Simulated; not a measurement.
All-electron atom: Be III in [He].

Method: Dirac Kohn-Sham, PBEsol, spin-unpolarised, spherical densities, point nucleus; computed with a radial shooting solver on a logarithmic mesh with Libxc functionals.

Energy parts (eV):
| part | energy |
|---|---|
| total | -368.339 |
| kinetic | 367.009 |
| electron-nucleus | -798.875 |
| Hartree | 122.899 |
| exchange-correlation | -59.372 |

Orbitals (lengths in bohr, moments of r in powers of bohr):
orbital  occ.  eigenvalue (eV)   <r^4>
1s1/2       2        -131.3914  0.1511

The highest occupied level is 1s1/2 at -131.39 eV. Summed over all electrons, <r^2> = 0.4764 bohr^2, which gives a Langevin (diamagnetic) susceptibility term of -0.377 x 10^-6 cm^3/mol. The density falls to 0.001 e/bohr^3 at r = 1.48 bohr. For comparison, the ionisation energy in NIST's Atomic Spectra Database is 153.90 eV (theoretical). In exact Kohn-Sham theory the highest level is minus the ionisation energy, but local and semilocal functionals leave it too shallow, through self-interaction and a potential that decays too fast; potentials with the right tail come closer.

Timing: the calculation behind this took 0.04 s of wall time on one thread of Arm Neoverse N1. The host was shared, so the time is rough.
